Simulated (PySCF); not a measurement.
Isomers of C6H14OSi2, one GFN2-xTB conformer each. Single-point energies are computed at PBE0/pcSseg-1 (PySCF, gas phase, no added dispersion term), electronic only.

```json
{"SMILES": "C[C@@H]1CC[C@H]2[SiH2]O[SiH2][C@@H]12", "GFN2-xTB relative energy (kJ/mol)": "0.0"}
{"SMILES": "C=C(C)[Si@]1(C)C[Si@@H](O)C1", "GFN2-xTB relative energy (kJ/mol)": "394.3"}
{"SMILES": "C=CC[C@]1(C)C[SiH2]O[SiH2]1", "GFN2-xTB relative energy (kJ/mol)": "120.4"}
{"SMILES": "C=C(C)[C@@H]1[SiH2][C@H]1O[SiH2]C", "GFN2-xTB relative energy (kJ/mol)": "377.8"}
{"SMILES": "C[SiH](C)/C=C\\C(=O)C[SiH3]", "GFN2-xTB relative energy (kJ/mol)": "434.0"}
{"SMILES": "OCC[C@@H]1C[SiH2]C=C1[SiH3]", "GFN2-xTB relative energy (kJ/mol)": "407.9"}
{"SMILES": "O=C[C@@H]1CCC[C@H]1[SiH2][SiH3]", "GFN2-xTB relative energy (kJ/mol)": "360.2"}
{"SMILES": "CC(=O)[C@@H]1C[C@@]1([SiH3])C[SiH3]", "GFN2-xTB relative energy (kJ/mol)": "362.8"}
{"SMILES": "CCC[Si@H]1O[SiH2]C=C1C", "GFN2-xTB relative energy (kJ/mol)": "135.5"}
{"SMILES": "CO[C@@H]1CC=C([SiH2][SiH3])C1", "GFN2-xTB relative energy (kJ/mol)": "402.1"}
```

Conformers: `[CH3:1][C@@H:2]1[CH2:3][CH2:4][C@H:5]2[SiH2:6][O:7][SiH2:8][C@@H:9]12` with C1–C2–C3–C4 -163°, C2–C3–C4–C5 43°, C3–C4–C5–Si6 -150°, C4–C5–Si6–O7 115°; `[CH2:1]=[C:2]([CH3:3])[Si@:4]1([CH3:5])[CH2:6][Si@@H:7]([OH:8])[CH2:9]1` with C1–C2–Si4–C5 -3°, C6–Si7–O8–H -67°; `[CH2:1]=[CH:2][CH2:3][C@:4]1([CH3:5])[CH2:6][SiH2:7][O:8][SiH2:9]1` with C1–C2–C3–C4 120°, C2–C3–C4–C5 -61°, C3–C4–C6–Si7 -156°, C4–C6–Si7–O8 25°, C6–Si7–O8–Si9 -6°, Si7–O8–Si9–C4 -10°; `[CH2:1]=[C:2]([CH3:3])[C@@H:4]1[SiH2:5][C@H:6]1[O:7][SiH2:8][CH3:9]` with C1–C2–C4–Si5 48°, Si5–C6–O7–Si8 159°, C6–O7–Si8–C9 -55°; `[CH3:1][SiH:2]([CH3:3])/[CH:4]=[CH:5]\[C:6](=[O:7])[CH2:8][SiH3:9]` with C1–Si2–C4–C5 173°, C4–C5–C6–O7 1°, C5–C6–C8–Si9 87°; `[OH:1][CH2:2][CH2:3][C@@H:4]1[CH2:5][SiH2:6][CH:7]=[C:8]1[SiH3:9]` with H–O1–C2–C3 57°, O1–C2–C3–C4 175°, C2–C3–C4–C5 64°, C3–C4–C5–Si6 -107°, C4–C5–Si6–C7 -13°, C5–Si6–C7–C8 8°, C3–C4–C8–C7 113°; `[O:1]=[CH:2][C@@H:3]1[CH2:4][CH2:5][CH2:6][C@H:7]1[SiH2:8][SiH3:9]` with O1–C2–C3–C4 -171°, C6–C7–Si8–Si9 177°, C2–C3–C4–C5 -111°, C3–C4–C5–C6 -29°, C4–C5–C6–C7 42°, C5–C6–C7–Si8 -161°; `[CH3:1][C:2](=[O:3])[C@@H:4]1[CH2:5][C@@:6]1([SiH3:7])[CH2:8][SiH3:9]` with C1–C2–C4–C5 -132°, C5–C6–C8–Si9 142°; `[CH3:1][CH2:2][CH2:3][Si@H:4]1[O:5][SiH2:6][CH:7]=[C:8]1[CH3:9]` with C1–C2–C3–Si4 -179°, C2–C3–Si4–O5 171°; `[CH3:1][O:2][C@@H:3]1[CH2:4][CH:5]=[C:6]([SiH2:7][SiH3:8])[CH2:9]1` with C1–O2–C3–C4 -76°, C5–C6–Si7–Si8 -118°.

Q: What does PBE0/pcSseg-1 give for the same structures?

A: 
```csv
SMILES,PBE0/pcSseg-1 E (Eh),PBE0/pcSseg-1 (kJ/mol),GFN2-xTB (kJ/mol),point group
C[C@@H]1CC[C@H]2[SiH2]O[SiH2][C@@H]12,-890.68496,0.0,0.0,C1
CCC[Si@H]1O[SiH2]C=C1C,-890.67829,17.5,135.5,C1
C=C(C)[Si@]1(C)C[Si@@H](O)C1,-890.65576,76.7,394.3,C1
C=CC[C@]1(C)C[SiH2]O[SiH2]1,-890.65091,89.4,120.4,C1
C[SiH](C)/C=C\C(=O)C[SiH3],-890.59624,232.9,434.0,C1
O=C[C@@H]1CCC[C@H]1[SiH2][SiH3],-890.58417,264.6,360.2,C1
OCC[C@@H]1C[SiH2]C=C1[SiH3],-890.56895,304.6,407.9,C1
CC(=O)[C@@H]1C[C@@]1([SiH3])C[SiH3],-890.56457,316.1,362.8,C1
C=C(C)[C@@H]1[SiH2][C@H]1O[SiH2]C,-890.56018,327.6,377.8,C1
CO[C@@H]1CC=C([SiH2][SiH3])C1,-890.55993,328.3,402.1,C1
```

Both levels put the same isomer lowest; measured from each level's own lowest isomer, the values differ by up to 317.6 kJ/mol (C=C(C)[Si@]1(C)C[Si@@H](O)C1: 394.3 against 76.7). As drawn, the lowest has an Si–O bond, which the highest lacks; the highest has an Si–Si bond and a C=C bond outside aromatic rings, which the lowest lacks. Neighbours about 10 kJ/mol apart or less (C=C(C)[C@@H]1[SiH2][C@H]1O[SiH2]C and CO[C@@H]1CC=C([SiH2][SiH3])C1) can change places with a better method, another conformer or zero-point energy.

Q: Which frontier levels, dipoles and rotational constants go with these structures?

A: 
```json
{"SMILES": "C[C@@H]1CC[C@H]2[SiH2]O[SiH2][C@@H]12", "HOMO (eV, PBE0/pcSseg-1)": "-7.84", "LUMO (eV)": "0.34", "dipole (D)": "2.13", "A, B, C (MHz)": "1850, 1024, 716.0"}
{"SMILES": "CCC[Si@H]1O[SiH2]C=C1C", "HOMO (eV, PBE0/pcSseg-1)": "-7.54", "LUMO (eV)": "-0.38", "dipole (D)": "1.87", "A, B, C (MHz)": "2004, 678.4, 549.9"}
{"SMILES": "C=C(C)[Si@]1(C)C[Si@@H](O)C1", "HOMO (eV, PBE0/pcSseg-1)": "-7.26", "LUMO (eV)": "-0.05", "dipole (D)": "1.22", "A, B, C (MHz)": "2002, 747.7, 629.6"}
{"SMILES": "C=CC[C@]1(C)C[SiH2]O[SiH2]1", "HOMO (eV, PBE0/pcSseg-1)": "-7.56", "LUMO (eV)": "0.17", "dipole (D)": "1.73", "A, B, C (MHz)": "2483, 732.8, 657.0"}
{"SMILES": "C[SiH](C)/C=C\\C(=O)C[SiH3]", "HOMO (eV, PBE0/pcSseg-1)": "-7.38", "LUMO (eV)": "-1.97", "dipole (D)": "2.94", "A, B, C (MHz)": "2571, 529.5, 500.3"}
{"SMILES": "O=C[C@@H]1CCC[C@H]1[SiH2][SiH3]", "HOMO (eV, PBE0/pcSseg-1)": "-7.54", "LUMO (eV)": "-0.96", "dipole (D)": "3.44", "A, B, C (MHz)": "1906, 808.7, 608.9"}
{"SMILES": "OCC[C@@H]1C[SiH2]C=C1[SiH3]", "HOMO (eV, PBE0/pcSseg-1)": "-7.47", "LUMO (eV)": "-0.74", "dipole (D)": "1.95", "A, B, C (MHz)": "1103, 1032, 655.8"}
{"SMILES": "CC(=O)[C@@H]1C[C@@]1([SiH3])C[SiH3]", "HOMO (eV, PBE0/pcSseg-1)": "-7.53", "LUMO (eV)": "-0.81", "dipole (D)": "3.63", "A, B, C (MHz)": "1502, 846.3, 729.3"}
{"SMILES": "C=C(C)[C@@H]1[SiH2][C@H]1O[SiH2]C", "HOMO (eV, PBE0/pcSseg-1)": "-6.41", "LUMO (eV)": "-0.25", "dipole (D)": "1.08", "A, B, C (MHz)": "1413, 813.1, 595.1"}
{"SMILES": "CO[C@@H]1CC=C([SiH2][SiH3])C1", "HOMO (eV, PBE0/pcSseg-1)": "-7.08", "LUMO (eV)": "-0.12", "dipole (D)": "1.98", "A, B, C (MHz)": "2206, 533.3, 466.2"}
```

Cost: 10 timed runs behind this (PBE0/pcSseg-1 NMR shielding; inputs of 23 atoms) took 39 s to 3.6 min of wall time each (median 2.1 min), on one thread of various Arm Neoverse and Intel Xeon processors (where recorded). Some hosts were shared, so the times are rough.
